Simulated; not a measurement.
`[OH][GaH][SiH2]F` + `O=CO` → `O=CO[SiH2]F` + `[OH][GaH2]`  (cleavage of the Si–Ga bond)

Gas-phase electronic energies from the program, PBE0-D4/def2-TZVP geometries. CBS: MP2 limit from def2 TZ/QZ plus the TZ coupled-cluster correction, frozen cores. This one scheme is used for every species. Functionals use def2-TZVPP. For Ga outer-core shells are correlated without core-valence functions, which leaves a few kJ/mol of doubt a bond. Scalar relativity is left out up to krypton. One conformer a species, not always the lowest.

| level | ΔE (kJ/mol) |
| --- | --- |
| LDA (SPW92) | -69.3 |
| revPBE-D4 | -64.4 |
| r2SCANh | -83.7 |
| RPA@PBE/def2-TZVPP | -89.3 |

What does CCSD(T)/CBS give? (Best estimate.)

The calculation gave: -88.0 kJ/mol. The listed levels differ from it by 18.7, 23.6, 4.3, -1.3 kJ/mol.

Largest T1 diagnostic among the species: 0.016.

From PBE to PBE0 (25 % exact exchange), in def2-TZVPP and without D4, ΔE moves by −9.7 kJ/mol. Leaving LDA and LC-ωPBE aside and taking each functional with its dispersion term where it has one, the values, not all of them listed here, spread over 31.5 kJ/mol, from BHLYP-D4 to PBE-D4. LDA lies −8.5 kJ/mol from PBE without D4. In def2-TZVPP, CCSD(T) changes the Hartree–Fock value by +18.1 kJ/mol (the triples alone add +2.0 kJ/mol) and MP2 changes it by +11.7 kJ/mol.

CCSD(T)/CBS has its own doubt, a few kJ/mol and more with outer-core shells, so smaller differences from it don't rank the levels.

Wall-clock times of runs on species here (5 to 8 atoms): revPBE-D4/def2-TZVPP single point (4 runs), 1 to 1.9 s each; BHLYP-D4/def2-TZVPP single point (4 runs), 1.6 to 2.6 s each; PBE0-D4/def2-TZVP relaxation (4 runs), 11 to 28 s each; PBE0-D4/def2-TZVP vibrational analysis (4 runs), 51 s to 1.7 min each. They ran on 2 to 4 threads of AMD EPYC or Arm Neoverse V2 (where recorded). Some hosts were shared, and the program was a development build.
